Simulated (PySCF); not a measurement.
Members of one series of related molecules.

All values: PBE0/def2-SVPD (PySCF) at PBE0-D3(BJ)/def2-SVP geometries, gas phase, one conformer each. Core orbitals are frozen in the response; Δα² is half the sum of the squared differences of the principal polarisabilities.

**Question.** Rank by dipole moment, lowest first.
A. `[CH3:1][O:2][CH2:3][c:4]1[cH:5][cH:6][cH:7][cH:8][n:9]1` with C1–O2–C3–C4 -77°, O2–C3–C4–C5 -25° (2-(methoxymethyl)pyridine)
B. 2-(trifluoromethyl)pyridine (`FC(F)(F)c1ccccn1`)
C. `[CH2:1]=[N:2][c:3]1[cH:4][cH:5][cH:6][cH:7][n:8]1` with C1–N2–C3–C4 -168°
D. `[F:1][CH:2]([F:3])[O:4][c:5]1[cH:6][cH:7][cH:8][cH:9][n:10]1` with F1–C2–O4–C5 88°, C2–O4–C5–C6 -178°

**Answer.** C (1.49 D), A (1.84 D), D (3.70 D), B (4.30 D).

**Question.** Rank by mean static polarisability, highest first.
A. `CC(C)(C)c1ccccn1`
B. `[SiH3]OC1=CC=CC=N1`
C. `CC#Cc1ccccn1`
D. `COCc1ccccn1`
E. `c1ccnc(c1)OC=O`
F. `C=Nc1ccccn1`

**Answer.** A (16.56 Å³), C (15.75 Å³), B (14.01 Å³), D (13.60 Å³), F (12.74 Å³), E (12.19 Å³).

**Question.** Rank by vertical ionisation energy (ΔSCF), highest first.
A. `[SiH3]OC1=CC=CC=N1`
B. `C=C(C)C1=CC=CC=N1`
C. `FC(F)(F)c1ccccn1`
D. `C=Nc1ccccn1`
E. `O=COc1ccccn1`
F. `FC(F)Oc1ccccn1`

**Answer.** C (10.07 eV), E (9.51 eV), F (9.38 eV), D (9.05 eV), A (8.90 eV), B (8.45 eV).

All values together:

```tsv
SMILES	formula	μ (D)	HOMO (eV)	LUMO (eV)	α (Å³)	Δα (Å³)	electrons	α per electron (Å³)	ΔSCF removal energy (eV)
CC(C)(C)c1ccccn1	C9H13N	1.80	-7.20	-0.70	16.56	7.13	74	0.224	8.99
FC(F)Oc1ccccn1	C6H5F2NO	3.70	-7.50	-1.23	12.04	7.06	74	0.163	9.38
COCc1ccccn1	C7H9NO	1.84	-7.33	-0.88	13.60	6.44	66	0.206	9.11
C=C(C)c1ccccn1	C8H9N	1.71	-6.77	-1.30	15.31	10.63	64	0.239	8.45
CC#Cc1ccccn1	C8H7N	1.88	-6.85	-1.21	15.75	14.50	62	0.254	8.56
C=Nc1ccccn1	C6H6N2	1.49	-7.24	-1.68	12.74	9.74	56	0.228	9.05
CCCc1ccccn1	C8H11N	1.85	-7.26	-0.76	14.75	6.45	66	0.224	9.10
c1ccc(C2CCC2)nc1	C9H11N	1.77	-7.27	-0.83	16.15	8.13	72	0.224	8.97
O=COc1ccccn1	C6H5NO2	1.79	-7.65	-1.24	12.19	8.52	64	0.190	9.51
[SiH3]Cc1ccccn1	C6H9NSi	1.93	-7.20	-0.85	15.48	7.71	66	0.235	8.93
FC(F)(F)c1ccccn1	C6H4F3N	4.30	-8.09	-1.54	11.21	5.94	74	0.151	10.07
[SiH3]Oc1ccccn1	C5H7NOSi	1.82	-7.09	-0.98	14.01	8.04	66	0.212	8.90
```

Conformers: `[F:1][CH:2]([F:3])[O:4][c:5]1[cH:6][cH:7][cH:8][cH:9][n:10]1` with F1–C2–O4–C5 88°, C2–O4–C5–C6 -178°; `[CH3:1][O:2][CH2:3][c:4]1[cH:5][cH:6][cH:7][cH:8][n:9]1` with C1–O2–C3–C4 -77°, O2–C3–C4–C5 -25°; `[CH2:1]=[C:2]([CH3:3])[c:4]1[cH:5][cH:6][cH:7][cH:8][n:9]1` with C1–C2–C4–C5 5°; `[CH2:1]=[N:2][c:3]1[cH:4][cH:5][cH:6][cH:7][n:8]1` with C1–N2–C3–C4 -168°; `[CH3:1][CH2:2][CH2:3][c:4]1[cH:5][cH:6][cH:7][cH:8][n:9]1` with C1–C2–C3–C4 -62°, C2–C3–C4–C5 -83°; `[cH:1]1[cH:2][cH:3][c:4]([CH:5]2[CH2:6][CH2:7][CH2:8]2)[n:9][cH:10]1` with C3–C4–C5–C6 -127°, C4–C5–C6–C7 -140°, C5–C6–C7–C8 19°, C6–C7–C8–C5 -19°, C4–C5–C8–C7 140°; `[O:1]=[CH:2][O:3][c:4]1[cH:5][cH:6][cH:7][cH:8][n:9]1` with O1–C2–O3–C4 0°, C2–O3–C4–C5 4°; `[SiH3:1][CH2:2][c:3]1[cH:4][cH:5][cH:6][cH:7][n:8]1` with Si1–C2–C3–C4 89°; `[SiH3:1][O:2][c:3]1[cH:4][cH:5][cH:6][cH:7][n:8]1` with Si1–O2–C3–C4 180°.

**Question.** By how much does the ΔSCF value exceed −ε(HOMO) over the species that have both?

**Answer.** By 1.68 to 1.98 eV, 1.80 eV on average, over 12 species.

Time and hardware: 12 timed runs behind this (TDDFT PBE0/def2-SVPD; inputs of 14 to 23 atoms) took 94 s to 8.2 min of wall time each (median 5.5 min), on one thread of Arm Neoverse V2 (where recorded). Some hosts were shared with other jobs, which can slow a run.
